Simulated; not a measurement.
Relaxation of CH$_{6}$BF$_{2}$NO (12 atoms, charge 0, multiplicity 1), to a largest force component of 0.03 eV/Å in at most 50 steps.

Level of theory: RKS PBE-D4/6-31G*.

```xyz
12
Properties=species:S:1:pos:R:3
B -0.626 0.705 -0.859
N 0.000 -0.602 -0.539
C -0.432 -1.467 0.556
F -0.459 1.270 -2.056
F -1.415 1.295 0.058
H 1.546 0.914 0.290
O 1.622 1.889 0.312
H 0.488 -1.074 -1.298
H 0.416 -2.042 0.967
H -0.846 -0.842 1.362
H -1.220 -2.186 0.253
H 0.925 2.140 0.953
```

Problem. Where does it end, and by what steps?

Solution. The forces met the threshold. After 11 steps the energy has fallen by 0.086 eV; H9 moved furthest, 0.25 Å.

```
step  energy less start (eV)  largest force component (eV/Å)  accepted
   0                  0.0000                           1.727       yes
   1                 -0.0320                           0.967       yes
   2                 -0.0471                           0.850       yes
   3                 -0.0714                           0.436       yes
   4                 -0.0749                           0.310       yes
   5                 -0.0814                           0.150       yes
   6                 -0.0836                           0.086       yes
   7                 -0.0843                           0.075       yes
   8                 -0.0851                           0.057       yes
   9                 -0.0855                           0.053       yes
  10                 -0.0857                           0.049       yes
  11                 -0.0859                           0.019       yes
```

```xyz
12
Properties=species:S:1:pos:R:3
B -0.606 0.694 -0.898
N -0.107 -0.603 -0.634
C -0.389 -1.394 0.558
F -0.455 1.263 -2.100
F -1.296 1.361 0.055
H 1.515 0.812 0.318
O 1.605 1.777 0.467
H 0.349 -1.103 -1.395
H 0.533 -1.818 0.995
H -0.860 -0.744 1.311
H -1.085 -2.228 0.347
H 0.796 1.983 0.975
```

Time of the run: 28 s on 2 threads of Intel(R) Xeon(R) Platinum 8259CL CPU @ 2.50GHz (Skylake/Cascade Lake) (shared host), peak memory 0.2 GiB.
